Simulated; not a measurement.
Starting geometry of a relaxation: Zn(Et)(OH) (intended: SMILES C[CH2][Zn][OH]), torsions set: O9-Zn1-C2-C3 = 0 deg, Zn1-C2-C3-H6 = 90 deg.

```xyz
10

Zn     0.9726     1.1262     0.4713
C      0.2819    -0.1860    -0.8916
C     -0.9101    -0.9996    -0.4020
H      1.1076    -0.8624    -1.1124
H      0.0160     0.3069    -1.8231
H     -1.8529    -0.5084    -0.6333
H     -0.8621    -1.1733     0.6731
H     -0.9126    -1.9754    -0.8949
O      0.8311     1.8119     2.0614
H      1.3287     2.4603     2.5515
```
Charge 0, spin multiplicity 1.

Question: Does this structure survive relaxation with PBE0/def2-TZVP, restricted as run, and what comes out?

Answer: After 8 energy evaluations the energy has fallen by 7.88 kcal/mol and the intended bonds are there. The end point (Cs): probably a shallow saddle point (50i cm⁻¹; another run reaches a lower structure with the same bonds). The set torsions now read 2, 60°. The lowest imaginary mode moves mainly H10.
Displaced along the imaginary mode, the structure relaxes by a further 0.08 kcal/mol and now the bonds are those of the previous point (now against before: another conformation or arrangement). The end point (C1): minimum. The set torsions now read 106, 60°.

Final geometry:
```xyz
10

Zn     0.8046     0.9667     0.7087
C      0.3268    -0.2619    -0.7075
C     -0.9644    -1.0483    -0.4904
H      1.1711    -0.9471    -0.8372
H      0.2678     0.3153    -1.6359
H     -1.8326    -0.3917    -0.3920
H     -0.9236    -1.6622     0.4128
H     -1.1666    -1.7236    -1.3286
O      1.3351     2.0168     2.0475
H      0.8796     2.8534     2.1491
```

Bonds are judged by distance (1.2 times the sum of covalent radii, 1.32 for bridging hydrogen, 1.5 where pieces are held stiffly; atoms across a flat four-ring of two O, N, S or halogen bridges, and doubly bridged s-block atoms, are not joined).
